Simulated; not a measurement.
Reactions of `FC(F)C(F)COC(F)(F)F`.

Isolated molecules relaxed with PBE0-D4/def2-TZVP; ΔE leaves out vibrations. CCSD(T)/CBS adds triple-zeta CCSD(T) − MP2 to the extrapolated MP2 energy (def2 sets, frozen cores). This one scheme is used for every species, atoms too. For atomizations the MP2-based limit and the directly extrapolated one differ by several kJ/mol either way, and by 10 to 25 for some Ge, Se and Sn compounds, so smaller differences from it don't rank the levels. Functionals use def2-TZVPP. No spin–orbit coupling; open shells (•) take unrestricted orbitals. Spin–orbit coupling would lower the free atoms: a little for C, F, O. Each species was taken in one conformer, which may not be the lowest.

| reaction | CCSD(T)/CBS(def2) (kcal/mol) |
| --- | --- |
| `FC(F)C(F)COC(F)(F)F` → `FCC(F)(F)OC(F)C(F)F` | 8.7 |
| `FC(F)C(F)COC(F)(F)F` → `FCC(F)C(F)(F)OC(F)F` | ? |
| `FC(F)C(F)COC(F)(F)F` → `FC(F)O[C@@H](F)[C@H](F)C(F)F` | 7.7 |
| `FC(F)C(F)COC(F)(F)F` + `OC(F)(F)F` → `FC(F)OC(F)(F)F` + `FCCOC(F)(F)F` | 7.3 |
| `FC(F)C(F)COC(F)(F)F` → `FC(F)COC(F)(F)C(F)F` | ? |
| `FC(F)C(F)COC(F)(F)F` → 4 C• + 6 F• + 4 H• + O• | 1475.1 |
| `FC(F)C(F)COC(F)(F)F` → `FCC(F)(F)OC(F)(F)CF` | 6.1 |
| `FC(F)C(F)COC(F)(F)F` → `F[C]F` + `FCCOC(F)(F)F` | 61.0 |
| `FC(F)C(F)COC(F)(F)F` + H–F → `FCC(F)C(F)F` + `OC(F)(F)F` | 2.6 |
| `FC(F)C(F)COC(F)(F)F` + H₂ → `FCCOC(F)(F)F` + `FCF` | ? |

Problem. Fill in the missing values. (Estimate.)

Solution. The program gave: `FC(F)C(F)COC(F)(F)F` → `FCC(F)C(F)(F)OC(F)F`: +5.9 kcal/mol; `FC(F)C(F)COC(F)(F)F` → `FC(F)COC(F)(F)C(F)F`: +6.3 kcal/mol; `FC(F)C(F)COC(F)(F)F` + H₂ → `FCCOC(F)(F)F` + `FCF`: -8.6 kcal/mol.

Largest T1 diagnostic: 0.017, for `F[C]F`.

Wall times of runs on species here (2 to 15 atoms): PBE0-D4/def2-TZVPP single point (14 runs), 0.05 to 12 s each on 2 to 5 threads, plus one NVIDIA H100 GPU for 7 of the runs; PBE0-D4/def2-TZVP vibrational analysis (13 runs), 0.15 s to 3.8 min each on 2 to 5 threads, plus one NVIDIA H100 GPU for 6 of the runs. They ran on AMD EPYC 7R13 or Arm Neoverse V2 (where recorded). Some hosts and some GPUs were shared, so the times are rough. The program was a development build.
